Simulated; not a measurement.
Reaction (ligand exchange at a Ga–C bond): `[CH3][GaH][CH2]F` + NH₃ → `[NH2][GaH][CH2]F` + CH₄

Computed with an electronic-structure code on PBE0-D4/def2-TZVP structures; ΔE is electronic, products minus reactants. CBS: MP2 limit from def2 TZ/QZ plus the TZ coupled-cluster correction, frozen cores. This one scheme is used for every species. Functionals use def2-TZVPP. For Ga outer-core shells are correlated without core-valence functions, which leaves a few kJ/mol of doubt a bond. Scalar relativity is left out up to krypton. Each species was taken in one conformer, which may not be the lowest.

```csv
level,ΔE (kJ/mol)
PBE-D4,-61.9
PBE0-D4,-61.1
ωB97M-V,-62.9
PBE,-62.3
SCS-MP2/def2-TZVPP,-67.7
CCSD/def2-TZVPP,-64.9
CCSD(T)/def2-TZVPP,-65.0
SCS-MP2/def2-QZVPP,-67.8
```

(1) What does CCSD(T)/CBS give? (Estimate.)

Largest T1 diagnostic among the species: 0.013.

## Answers

(1) The calculation gave: -65.1 kJ/mol. The listed levels differ from it by 3.2, 4.0, 2.2, 2.8, -2.6, 0.2, 0.1, -2.7 kJ/mol.

In def2-TZVPP, CCSD(T) changes the Hartree–Fock value by +4.9 kJ/mol (the triples alone add −0.1 kJ/mol) and MP2 changes it by +4.0 kJ/mol.

CCSD(T)/CBS has its own doubt, a few kJ/mol and more with outer-core shells, so smaller differences from it don't rank the levels.

Wall-clock times of runs on species here (4 to 10 atoms): PBE0-D4/def2-TZVPP single point (4 runs), 0.25 to 2 s each; CCSD(T)/def2-TZVPP single point (4 runs), 0.55 to 69 s each. They ran on 2 to 4 threads of various AMD EPYC, Arm Neoverse and Intel Xeon processors (where recorded). Some hosts were shared, so the times are rough. The program was a development build.
